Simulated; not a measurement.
Reactions of `O[SiH]([SiH3])[O][AlH2]`.

Isolated molecules relaxed with PBE0-D4/def2-TZVP; ΔE leaves out vibrations. CCSD(T)/CBS is the MP2 limit (def2-TZVPP, def2-QZVPP) plus CCSD(T) − MP2 in def2-TZVPP, frozen cores. This one scheme is used for every species. DFT in def2-TZVPP. def2 core potentials past Kr. For In, Se outer-core shells are correlated without core-valence functions, which leaves a few kJ/mol of doubt a bond. Scalar relativity is left out up to krypton. One conformer a species, not always the lowest. Close contacts that the SMILES don't draw, and that count in the energies: S···Al 2.53 Å in `F[SiH]([AlH2])S`.

```tsv
reaction	PBE0-D4 (kJ/mol)	CCSD(T)/CBS(def2) (kJ/mol)
`O[SiH]([SiH3])[O][AlH2]` + dimethylamine → `C[N](C)[AlH2]` + `O[SiH](O)[SiH3]`	61	65
`O[SiH]([SiH3])[O][AlH2]` + orthosilicic acid → `O[Si](O)(O)[O][AlH2]` + `O[SiH](O)[SiH3]`	1	1
`O[SiH]([SiH3])[O][AlH2]` + `BN` → `BN[SiH3]` + `O[SiH2][O][AlH2]`	-31	-48
`O[SiH]([SiH3])[O][AlH2]` + `[OH][In]([OH])[SH]` → `[OH][In]([SH])[O][SiH3]` + `O[SiH2][O][AlH2]`	-95	-116
`O[SiH]([SiH3])[O][AlH2]` + H₂Se → `[AlH2][SeH]` + `O[SiH](O)[SiH3]`	25	33
`O[SiH]([SiH3])[O][AlH2]` + `O[BH][AlH2]` → `[AlH2][BH]O[SiH3]` + `O[SiH2][O][AlH2]`	-71	-91
`O[SiH]([SiH3])[O][AlH2]` + propane → `O[SiH2][SiH3]` + `CC(C)[O][AlH2]`	198	207
`O[SiH]([SiH3])[O][AlH2]` + `NC#C[SiH3]` → `[AlH2][NH]C#C[SiH3]` + `O[SiH](O)[SiH3]`	50	53
`O[SiH]([SiH3])[O][AlH2]` + `C[SiH](F)S` → `F[SiH]([AlH2])S` + `CO[SiH](O)[SiH3]`	250	276
`O[SiH]([SiH3])[O][AlH2]` + `NCF` → `FC[NH][AlH2]` + `O[SiH](O)[SiH3]`	68	70
```

Largest T1 diagnostic: 0.016, for `[OH][In]([OH])[SH]`.

Wall-clock times of runs on species here (3 to 14 atoms): PBE0-D4/def2-TZVPP single point (25 runs), 0.56 to 7 s each on 2 to 4 threads; PBE0-D4/def2-TZVP vibrational analysis (25 runs), 4.5 s to 6 min each on 2 to 4 threads, plus one NVIDIA H100 GPU for one of the runs. They ran on various AMD EPYC, Arm Neoverse and Intel Xeon processors (where recorded). Some hosts and some GPUs were shared with other jobs. The program was a development build.
